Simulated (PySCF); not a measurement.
Isomers of C3H13PSi3, one conformer each. Method used: core-valence-separated Tamm–Dancoff BHandHLYP/aug-pcX-1 (pcseg-1 on H, def2-SVPD on Si, def2-SVPD on P) in PySCF, non-relativistic, gas phase, PBE0-D3(BJ)/def2-SVP geometry. Absolute energies from this functional tend to lie a few eV below measured edges; no shift was applied.

P. `C1C(C1)[SiH2]P([SiH3])[SiH3]`
Q. `C=CC[SiH2]P([SiH3])[SiH3]`

Main lines, eV (oscillator strength):
1. C K: 285.6 (0.014), 285.9 (0.008), 286.0 (0.016), 286.0 (0.011), 286.2 (0.013)
2. C K: 282.6 (0.057), 282.9 (0.064), 285.5 (0.009), 285.6 (0.009), 286.0 (0.019)
Listed: the first five lines at most of each edge with a tenth or more of its strongest line's intensity; roots within 0.03 eV on the same or equivalent atoms are summed. Only the lowest roots were sought, and the top ones are left out.

Question: Which spectrum belongs to which isomer?

Answer: 1 = P, 2 = Q.
- P: first C line listed at 285.6 eV, hole on the sp3 carbon bound to silicon.
- Q: first C line listed at 282.6 eV, hole on the terminal =CH2 carbon (1s→π*).

Question: What are the ground-state energies of the isomers at BHandHLYP/aug-pcX-1 (pcseg-1 on H, def2-SVPD on Si, def2-SVPD on P), relative to the lowest?

Answer: P 27.2, Q 0.0 kJ/mol (electronic energies on these geometries, no dispersion or zero-point terms).

Timing: of two timed runs behind this (inputs of 20 atoms), the shorter needed 24 s of wall time and the longer 31 s, on one thread of Intel Xeon 6975P-C. The hosts were shared with other jobs.
